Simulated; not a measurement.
All-electron atom: Md XXII in [Hg].

Calculated with a radial shooting solver on a logarithmic mesh with Libxc functionals: Dirac Kohn-Sham, LB94 model potential, spin-unpolarised, spherical densities, finite nucleus; Fermi nuclear charge, rms radius 5.89 fm (estimated from 0.836 A^(1/3) + 0.57 fm).

Energy parts (eV):
kinetic: 1262733.57
electron-nucleus: -2534581.60
Hartree: 316372.04
(The LB94 potential has no energy functional, so no total or exchange-correlation energy is given.)

Orbitals (lengths in bohr, moments of r in powers of bohr; r(max) is where P^2 peaks; r(90%) holds 90 % of the orbital's charge):
| orbital | occ. | eigenvalue (eV) | r(max) | r(90%) | <r^2> |
|---|---|---|---|---|---|
| 1s1/2 | 2 | -146704.4 | 0.006772 | 0.0221 | 0.0001984 |
| 2s1/2 | 2 | -28858.05 | 0.04178 | 0.0775 | 0.002872 |
| 2p1/2 | 2 | -28002.95 | 0.02883 | 0.0664 | 0.001925 |
| 2p3/2 | 4 | -21801.52 | 0.03905 | 0.0818 | 0.003078 |
| 3s1/2 | 2 | -7881.333 | 0.1187 | 0.188 | 0.01867 |
| 3p1/2 | 2 | -7474.500 | 0.1090 | 0.180 | 0.01655 |
| 3p3/2 | 4 | -6011.616 | 0.1290 | 0.209 | 0.02253 |
| 3d3/2 | 4 | -5363.865 | 0.09845 | 0.186 | 0.01671 |
| 3d5/2 | 6 | -5084.969 | 0.1036 | 0.193 | 0.01827 |
| 4s1/2 | 2 | -2478.637 | 0.2630 | 0.392 | 0.08495 |
| 4p1/2 | 2 | -2287.485 | 0.2578 | 0.392 | 0.08345 |
| 4p3/2 | 4 | -1888.335 | 0.2955 | 0.445 | 0.1086 |
| 4d3/2 | 4 | -1583.769 | 0.2819 | 0.446 | 0.1051 |
| 4d5/2 | 6 | -1512.997 | 0.2922 | 0.461 | 0.1126 |
| 4f5/2 | 6 | -1113.695 | 0.2424 | 0.450 | 0.1002 |
| 4f7/2 | 8 | -1093.643 | 0.2468 | 0.457 | 0.1036 |
| 5s1/2 | 2 | -940.5568 | 0.5281 | 0.765 | 0.3313 |
| 5p1/2 | 2 | -859.2002 | 0.5365 | 0.788 | 0.3475 |
| 5p3/2 | 4 | -745.9944 | 0.6074 | 0.885 | 0.4414 |
| 5d3/2 | 4 | -622.7229 | 0.6333 | 0.948 | 0.4966 |
| 5d5/2 | 6 | -604.4174 | 0.6534 | 0.975 | 0.5265 |
| 6s1/2 | 2 | -475.1471 | 0.9896 | 1.37 | 1.087 |

The highest occupied level is 6s1/2 at -475.15 eV. The electron density at the nucleus is 1.331e+07 e/bohr^3. For comparison, the ionisation energy in NIST's Atomic Spectra Database is 462 eV (theoretical). In exact Kohn-Sham theory the highest level is minus the ionisation energy, but local and semilocal functionals leave it too shallow, through self-interaction and a potential that decays too fast; potentials with the right tail come closer. Summed over all electrons, <r^2> = 14.10 bohr^2, which gives a Langevin (diamagnetic) susceptibility term of -11.2 x 10^-6 cm^3/mol. The density falls to 0.001 e/bohr^3 at r = 1.90 bohr.

Cost: the run behind this took 0.27 s (wall time) on one thread (processor not recorded).
